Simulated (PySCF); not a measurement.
Two species compared at the same levels of theory.

First species: C5H9NSSi.
SMILES: `N#C[C@H]1CC[SiH2]SC1`

Second species: C5H2F3N.
InChI=1S/C5H2F3N/c6-4(5(7)8)2-1-3-9/h3,9H/b9-3-

Levels: B3LYP/def2-SVPD for HOMO energy, LUMO energy, HOMO–LUMO gap and static isotropic polarisability; TDDFT B3LYP/def2-SVPD for lowest singlet excitation; TDA B3LYP/def2-SVPD for lowest triplet excitation (Tamm–Dancoff). Geometries: GFN2-xTB. Each structure is a single optimised conformer of the isolated species, non-relativistic unless stated; the electronic structure was computed with PySCF and density fitting.

```json
{"property": "HOMO energy", "column X": "-7.36 eV", "column Y": "-6.93 eV"}
{"property": "LUMO energy", "column X": "-2.54 eV", "column Y": "-0.37 eV"}
{"property": "HOMO–LUMO gap", "column X": "4.82 eV", "column Y": "6.56 eV"}
{"property": "lowest singlet excitation", "column X": "4.19 eV", "column Y": "5.49 eV"}
{"property": "lowest triplet excitation (Tamm–Dancoff)", "column X": "2.91 eV", "column Y": "5.08 eV"}
{"property": "static isotropic polarisability", "column X": "79.5 au", "column Y": "105.6 au"}
```

**Question.** Which column belongs to which species?

**Answer.** Column X is the second species and column Y the first. The first has 17 atoms and 76 electrons, the second 11 and 66.

**Question.** How does each property change from the first species to the second?

**Answer.** HOMO energy -0.43 eV; LUMO energy -2.17 eV; HOMO–LUMO gap -1.74 eV; lowest singlet excitation -1.30 eV; lowest triplet excitation (Tamm–Dancoff) -2.17 eV; static isotropic polarisability -26.1 au.

On the first: The principal polarisabilities are 84.5, 102.0 and 130.2 au; their mean is the isotropic value. No computed singlet falls in the visible range (750 to 380 nm, 1.65 to 3.26 eV); S1 lies 2.23 eV above its blue end.

On the second: No computed singlet falls in the visible range (750 to 380 nm, 1.65 to 3.26 eV); S1 lies 0.93 eV above its blue end. In wavenumbers S1 is 33800 cm⁻¹ (1 eV = 8065.54 cm⁻¹).

Of two timed runs behind this (TDDFT B3LYP/def2-SVPD; inputs of 11 to 17 atoms), the shorter took 49 s of wall time and the longer 53 s, on one thread of Arm Neoverse N1 or Arm Neoverse V1. The hosts were shared with other jobs.
